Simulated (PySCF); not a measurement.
CaCl (SMILES [Cl][Ca]), doublet, at a GFN2-xTB geometry (such geometries of metal compounds can be far from the true shape) (the spin is typed, not shown lowest).

Input for PySCF:
```python
from pyscf import gto, scf, dft

mol = gto.M(
    atom='''
Ca   -0.00000000   -0.00000000   -1.08674836
Cl    0.00000000    0.00000000    1.27852748
''',
    basis='cc-pv(d+d)z',
    spin=1,
    verbose=5,
)

mf = dft.UKS(mol)
mf.xc = 'pbe0'
mf = mf.density_fit(auxbasis='def2-universal-jkfit')
mf.kernel()
```

Task: What does this run give for the HOMO energy, total energy, number of basis functions, dipole moment?

Result: 
```yaml
HOMO energy: -4.40 eV
total_energy: -30953.7191 eV
number_of_basis_functions: 50
dipole_moment: 3.73 D
```

These values belong to the state on which the SCF converged, which isn't shown to be the lowest.
